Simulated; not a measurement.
The numbers below are computed, except where a source is named.
Question: The astatine ion At72+, configuration [Ne] 3s2 3p1 (the NIST ground configuration). Level of theory: Dirac Kohn-Sham, LB94 model potential, spin-unpolarised, spherical densities, finite nucleus; open shells fill j = l - 1/2 first; Fermi nuclear charge, rms radius 5.5391 fm (a radial shooting solver on a logarithmic mesh with Libxc functionals).

Spin-orbit splittings of the eigenvalues, e(l+1/2) - e(l-1/2), with zeta = 2 splitting/(2l+1) and mean radii in bohr:

| shell | occ. | splitting (eV) | zeta (eV) | <r> j=l-1/2 | <r> j=l+1/2 |
|---|---|---|---|---|---|
| 2p | 6 | ? | ? | 0.05120 | 0.06019 |
| 3p | 1 | 734.4 | 489.6 | 0.1423 | 0.1557 |
| 3d | 0 | 168.6 | 67.43 | 0.1322 | 0.1364 |

Estimate the 2p splitting.

Answer: 2686 eV (zeta = 1791 eV).

Cost: the calculation behind this took 0.11 s (wall time) on one thread (processor not recorded).
